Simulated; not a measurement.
Results of a calculation; reference values are marked as such.
Species: the lead ion Pb+. Configuration: [Xe] 4f14 5d8 6s2 6p1 7p2 (not the ground configuration). Code: a radial shooting solver on a logarithmic mesh with Libxc functionals. Model: Dirac Kohn-Sham, PBE, spin-unpolarised, spherical densities, point nucleus; open shells are shared between the two j in proportion to 2j + 1.

Unscreened Slater integrals over Kohn-Sham orbitals (cm^-1). Large and small components are both included.

integral          value
F0(7p3/2,7p3/2)   33175
F2(7p3/2,7p3/2)   18539
F0(7p3/2,7p1/2)   34128
G2(7p3/2,7p1/2)   18657
F0(7p3/2,6p3/2)   40952
F2(7p3/2,6p3/2)   11718
G0(7p3/2,6p3/2)  2323.8
G2(7p3/2,6p3/2)  3280.5
F0(7p3/2,6p1/2)   41444
G2(7p3/2,6p1/2)  3418.1
F0(7p1/2,7p1/2)   35229
F0(7p1/2,6p3/2)   43055
G2(7p1/2,6p3/2)  3401.4
F0(7p1/2,6p1/2)   43578
G0(7p1/2,6p1/2)  2288.0
F0(6p3/2,6p3/2)   77108
F2(6p3/2,6p3/2)   42187
F0(6p3/2,6p1/2)   80602
G2(6p3/2,6p1/2)   42825
F0(6p1/2,6p1/2)   84834

Cost: the calculation behind this took 0.26 s (wall time) on one thread (processor not recorded).
